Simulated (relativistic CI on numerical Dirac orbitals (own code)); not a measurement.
# Ds XXXV: computed level list

Computed by Dirac-Coulomb-Breit CI, separate exchange-only KLI orbitals for each configuration, a model potential for QED, unscaled Slater integrals (own radial code, finite nucleus).

CI space (outside the closed core [Kr] 4d10): 4f14.5s2.5p6.5d8, 4f14.5s2.5p6.5d7.5f, 4f14.5s2.5p5.5d9, 4f14.5s2.5p6.5d7.6s, 4f14.5s2.5p6.5d7.5g, 4f14.5s2.5p5.5d8.5f, 4f14.5s.5p6.5d9, 4f14.5s2.5p6.5d6.5f.6s, 4f14.5s2.5p6.5d7.6p, 4f14.5s2.5p5.5d8.5g, 4f14.5s.5p6.5d8.5f, 4f14.5s2.5p6.5d6.6s.6p, 4f14.5s2.5p6.5d7.6d, 4f14.5s2.5p5.5d8.6s, 4f14.5s2.5p6.5d7.6f, 4f14.5s2.5p6.5d7.7p, 4f14.5s2.5p5.5d8.6d, 4f13.5s2.5p6.5d9, 4f14.5p6.5d9.5f, 4f14.5s2.5p6.5d6.6s2, 4f14.5s2.5p6.5d5.5f.6s2, 4f14.5s2.5p6.5d5.5g.6s2, 4f14.5s2.5p5.5d6.5f.6s2, 4f14.5p6.5d10, 4f14.5p5.5d10.5f, 4f14.5p6.5d9.6s, 4f14.5p5.5d10.6s, 4f14.5p5.5d9.5f.6s. Double excitations out of closed p, d and f shells are left out; levels of such configurations are missing from the list, as are those of other unlisted configurations, and high levels can miss mixing partners. These lack a partner that the ground configuration has and come out too high: 4f14.5s2.5p5.5d8.5g, 4f14.5s2.5p5.5d8.6d.

The lowest level is 4f14.5s2.5p6.5d8 3F_4, with 84 % of that term; Hund's rules for 4f14.5s2.5p6.5d8 give 3F with J = 4, in agreement.

```
No.        Configuration  Term  J  E (cm⁻¹)    %  Lifetime (s)   jj configuration (%)
  1     4f14.5s2.5p6.5d8    3F  4         0   84                         5d5/2^4 (99)
  2     4f14.5s2.5p6.5d8    1D  2     22700   48      6.76e+01           5d5/2^4 (99)
  3     4f14.5s2.5p6.5d8    1S  0     80383   51      1.52e-01           5d5/2^4 (99)
  4     4f14.5s2.5p6.5d8    3F  3    264917  100      2.30e-06  5d3/2^3 5d5/2^5 (100)
  5     4f14.5s2.5p6.5d8    3P  2    288872   50      4.00e-06   5d3/2^3 5d5/2^5 (99)
  6     4f14.5s2.5p6.5d8    3P  1    298628   99      3.40e-06   5d3/2^3 5d5/2^5 (99)
  7     4f14.5s2.5p6.5d8    1G  4    302468   84      8.23e-06   5d3/2^3 5d5/2^5 (99)
  8     4f14.5s2.5p6.5d8    3F  2    549526   62      1.48e-06   5d3/2^2 5d5/2^6 (99)
  9     4f14.5s2.5p6.5d8    3P  0    615036   51      1.14e-06   5d3/2^2 5d5/2^6 (99)
 10  4f14.5s2.5p6.5d7.5f   3D°  3   1550577   22      1.46e-10     5d5/2^3 5f5/2 (68)
 11  4f14.5s2.5p6.5d7.5f   3G°  4   1551379   24      8.79e-10     5d5/2^3 5f5/2 (87)
 12     4f14.5s2.5p5.5d9   1D°  2   1555758   25      8.84e-11   5p3/2^3 5d5/2^5 (50)
 13  4f14.5s2.5p6.5d7.5f   5G°  5   1561075   30      2.82e-08     5d5/2^3 5f5/2 (91)
 14     4f14.5s2.5p5.5d9   3F°  4   1570576   75      5.57e-11   5p3/2^3 5d5/2^5 (75)
 15  4f14.5s2.5p6.5d7.5f   3P°  2   1571104   21      8.62e-10     5d5/2^3 5f5/2 (93)
 16  4f14.5s2.5p6.5d7.5f   3H°  6   1577101   23      1.83e-04     5d5/2^3 5f5/2 (92)
 17  4f14.5s2.5p6.5d7.5f   3I°  7   1581636   32      2.30e-02     5d5/2^3 5f5/2 (97)
 18  4f14.5s2.5p6.5d7.5f   3D°  1   1582111   53      6.94e-10     5d5/2^3 5f5/2 (89)
 19  4f14.5s2.5p6.5d7.5f   3F°  2   1587799   30      4.84e-11     5d5/2^3 5f5/2 (56)
 20  4f14.5s2.5p6.5d7.5f   3G°  4   1593878   30      1.43e-09     5d5/2^3 5f5/2 (93)
 21  4f14.5s2.5p6.5d7.5f   3G°  3   1600090   28      8.83e-11     5d5/2^3 5f5/2 (78)
 22  4f14.5s2.5p6.5d7.5f   3F°  3   1605330   26      4.24e-11     5d5/2^3 5f5/2 (39)
 23  4f14.5s2.5p6.5d7.5f   3P°  0   1614563   59      4.12e-09     5d5/2^3 5f5/2 (98)
 24  4f14.5s2.5p6.5d7.5f   3H°  6   1629026   45      1.11e-05     5d5/2^3 5f7/2 (92)
 25  4f14.5s2.5p6.5d7.5f   3F°  3   1632323   33      2.41e-10     5d5/2^3 5f5/2 (93)
 26  4f14.5s2.5p6.5d7.5f   5I°  8   1633081   54      5.57e-04     5d5/2^3 5f7/2 (99)
 27  4f14.5s2.5p6.5d7.5f   3G°  5   1633763   22      4.31e-09     5d5/2^3 5f5/2 (80)
 28  4f14.5s2.5p6.5d7.5f   3D°  1   1635543   30      1.82e-10     5d5/2^3 5f5/2 (83)
 29  4f14.5s2.5p6.5d7.5f   3G°  4   1644061   30      1.15e-09     5d5/2^3 5f5/2 (85)
 30  4f14.5s2.5p6.5d7.5f   3D°  2   1644599   32      1.12e-10     5d5/2^3 5f5/2 (68)
 31  4f14.5s2.5p6.5d7.5f   3I°  7   1645935   42      2.13e-04     5d5/2^3 5f7/2 (96)
 32  4f14.5s2.5p6.5d7.5f   3D°  2   1649257   34      4.31e-10     5d5/2^3 5f7/2 (72)
 33  4f14.5s2.5p6.5d7.5f   3G°  5   1668255   46      3.05e-09     5d5/2^3 5f7/2 (80)
 34     4f14.5s2.5p5.5d9   1P°  1   1668320   31      1.71e-11   5p3/2^3 5d5/2^5 (57)
 35  4f14.5s2.5p6.5d7.5f   3F°  4   1683693   35      1.73e-09     5d5/2^3 5f7/2 (87)
 36  4f14.5s2.5p6.5d7.5f   3H°  6   1695135   50      1.16e-04     5d5/2^3 5f7/2 (98)
 37  4f14.5s2.5p6.5d7.5f   3D°  3   1699122   19      3.21e-12     5d5/2^3 5f7/2 (48)
 38  4f14.5s2.5p6.5d7.5f   3F°  4   1710679   43      1.07e-10     5d5/2^3 5f7/2 (91)
 39  4f14.5s2.5p6.5d7.5f   3P°  2   1718509   29      3.09e-09     5d5/2^3 5f7/2 (96)
 40  4f14.5s2.5p6.5d7.5f   5D°  4   1725062   18      2.50e-12     5d5/2^3 5f7/2 (65)
 41  4f14.5s2.5p6.5d7.5f   3G°  5   1729781   20      2.61e-12     5d5/2^3 5f7/2 (63)
 42  4f14.5s2.5p6.5d7.5f   3G°  5   1732838   38      2.93e-11     5d5/2^3 5f7/2 (94)
 43  4f14.5s2.5p6.5d7.5f   3P°  1   1734531   31      2.87e-12     5d5/2^3 5f7/2 (68)
 44  4f14.5s2.5p6.5d7.5f   3D°  2   1736806   30      2.96e-12     5d5/2^3 5f7/2 (55)
 45  4f14.5s2.5p6.5d7.5f   3D°  3   1738287   36      1.60e-10     5d5/2^3 5f7/2 (94)
```

Energies count from the lowest computed level; ° marks odd parity; lifetimes are radiative, by E1, M1, E2, M2, E3 decay to levels of this space only. Filled j subshells are mostly left out of the jj labels.

The mean weight of the leading LS term, summed over parents, in these 45 levels is 41 %, and that of the leading jj configuration (from the same eigenvectors) 84 %, so jj coupling describes them better and the LS labels are nominal.

At this charge energies of transitions that change n are usually good to better than 1 %, and those within a shell (Δn = 0) to a few per cent. Terms inside the open d or f shell come out 10 to 20 % too wide with unscaled integrals.

LS names give the leading component of a level, which can be under half, so a name can repeat, a term be missing and a line seem to break the LS rules.

Time and hardware: the run behind this took 16 s of wall time on one thread of Arm Neoverse N1. The host was shared, so the time is rough.
